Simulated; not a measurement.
Reactions of BBrGeH$_{4}$ (`[BH2][GeH2][Br]`).

Isolated molecules relaxed with PBE0-D4/def2-TZVP; ΔE leaves out vibrations. CCSD(T)/CBS adds triple-zeta CCSD(T) − MP2 to the extrapolated MP2 energy (def2 sets, frozen cores). This one scheme is used for every species, atoms too. Open shells (•) are unrestricted, without spin–orbit coupling. Spin–orbit coupling would lower the free atoms: a little for B; clearly for Br, Ge. Bonds to Br, Ge are less sure, by a few kJ/mol each and by 10 to 20 or more in all where they break to atoms, as the def2 sets lack core-valence functions. Scalar relativity is left out up to krypton. One conformer a species, not always the lowest. Close contacts that the SMILES don't draw, and that count in the energies: H···Al 1.92 Å in `B[S][Al]([F])[F]`.

(1) Order these by ΔE at CCSD(T)/CBS, lowest first. (Estimate.)
A. `[BH2][GeH2][Br]` + CH₃OH → `[BH2][GeH2][O]C` + HBr
B. `[BH2][GeH2][Br]` → B• + Br• + Ge• + 4 H•
C. `[BH2][GeH2][Br]` + H–F → `[F][GeH2][Br]` + BH₃
D. `[BH2][GeH2][Br]` → `BBr` + `[GeH2]`
E. `[BH2][GeH2][Br]` + H₂ → `[GeH3][Br]` + BH₃
F. `[BH2][GeH2][Br]` + `[F][Al]([F])[SH]` → `B[S][Al]([F])[F]` + `[GeH3][Br]`
G. `[BH2][GeH2][Br]` + `CO[SiH]([SiH3])Cl` → `BO[SiH]([SiH3])Cl` + `[CH3][GeH2][Br]`
H. `[BH2][GeH2][Br]` + H₂O → `[OH][GeH2][Br]` + BH₃

Largest T1 diagnostic: 0.015, for `B[S][Al]([F])[F]`.

Answers

(1) G (-233.2 kJ/mol), F (-103.5 kJ/mol), C (-54.2 kJ/mol), H (-30.0 kJ/mol), E (-19.4 kJ/mol), A (+59.6 kJ/mol), D (+152.0 kJ/mol), B (+1944.5 kJ/mol).

Wall-clock times of runs on species here (2 to 12 atoms): PBE0-D4/def2-TZVP relaxation (18 runs), 0.15 to 59 s each; PBE0-D4/def2-TZVP vibrational analysis (16 runs), 0.15 s to 3.2 min each. They ran on 2 to 4 threads of various AMD EPYC, Arm Neoverse and Intel Xeon processors (where recorded). Some hosts were shared, so the times are rough. The program was a development build.
